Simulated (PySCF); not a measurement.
In(H)(Cl)2(HOMe) (CH5Cl2InO), SMILES CO.[Cl][InH][Cl] (of its parts, which are bonded in the computed structure), neutral, multiplicity 1.

The structure is a stationary point at PBE0-D3(BJ)/def2-SVP. The def2 effective core potentials stand for the cores of In; spin–orbit coupling is left out.

Two levels are set side by side: TDDFT-PBE/def2-SVPD (PySCF) and TDDFT-M06-2X/def2-SVPD (PySCF). Vertical, same geometry. The lowest singlet is HOMO→LUMO 92 % with PBE and HOMO−1→LUMO 60 %, HOMO→LUMO 22 % with the other functional; states are paired by order. Differences are taken from unrounded values.

| quantity | TDDFT-M06-2X | TDDFT-PBE | TDDFT-PBE minus TDDFT-M06-2X |
|---|---|---|---|
| lowest singlet excitation (eV) | 6.48 | 5.19 | -1.29 |
| lowest triplet excitation (TDA) (eV) | 5.84 | 4.82 | -1.03 |

Functionals without exact exchange tend to place singlet excitations lower, as here. Differences between two approximate levels are no errors against the true value.

Rough cost on one machine, each run with all the roots and properties that it gave: TDDFT-M06-2X against TDDFT-PBE about 20 times.
